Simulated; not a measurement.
Relaxed structures of C2H4BCl, closed shell (PBE0-D4/def2-TZVP; forces vanish, vibrations not checked; lower isomers may exist, and structures with a doubtful reference or unclear bonds are left out; Å). Program: an electronic-structure code. Basis: def2-TZVPP. Cores are frozen in the correlated methods.

Rank them by CCSD(T) energy, lowest first, and give each one's height above the lowest. Links in brackets join atoms within 1.22 times the sum of their covalent radii (1.1 for two metals). (Judge from chemistry; the value comes from the calculation.)
A.
C₂H₄BCl ([BH][C]([CH3])[Cl])
```
8
angstrom
B 0.1268 1.0809 -1.2504
C -0.1764 0.0724 -0.3566
C 0.2232 -0.4712 0.9559
Cl -1.5037 -0.7623 -1.2050
H 0.3390 1.9155 -2.0471
H 1.0399 0.1227 1.3715
H 0.5624 -1.5079 0.8682
H -0.6113 -0.4502 1.6635
```
B.
a complex of C₂H₃B ([BH2]1[C][CH]1) + HCl
```
8
angstrom
B -0.0906 0.6285 -1.0903
C -0.7608 -0.6952 -0.5384
C -1.2442 -0.5161 -1.7031
Cl 0.8110 -0.8953 2.8405
H -0.0671 1.3456 -2.0342
H 1.3562 0.2103 2.4953
H -0.5515 -1.1092 0.4307
H 0.6183 0.9420 -0.1764
```
C.
C₂H₄BCl ([CH3][CH][B][Cl])
```
8
angstrom
B -0.8719 0.2667 -1.4279
C 0.2128 0.4512 -0.5943
C 0.4534 -0.0947 0.7843
Cl -2.1775 0.0634 -2.4697
H 0.9989 1.0851 -1.0078
H 0.5825 0.7121 1.5124
H 1.3601 -0.7066 0.8149
H -0.3742 -0.7171 1.1278
```

Computed: C (0.00 kcal/mol), A (34.46 kcal/mol), B (70.77 kcal/mol). Heights count from the lowest.

T1 diagnostic: at most 0.013.

For scale, one of the runs: CCSD(T)/def2-TZVPP, 191 basis functions, launched by `dft run in.yaml --threads 2 --pin off --events-out ev --progress --plain --max-ram 4352MiB`. Hardware: 2 CPU threads of an Arm Neoverse V1, shared host. Wall time 64 s; peak host memory 2.1 GiB.
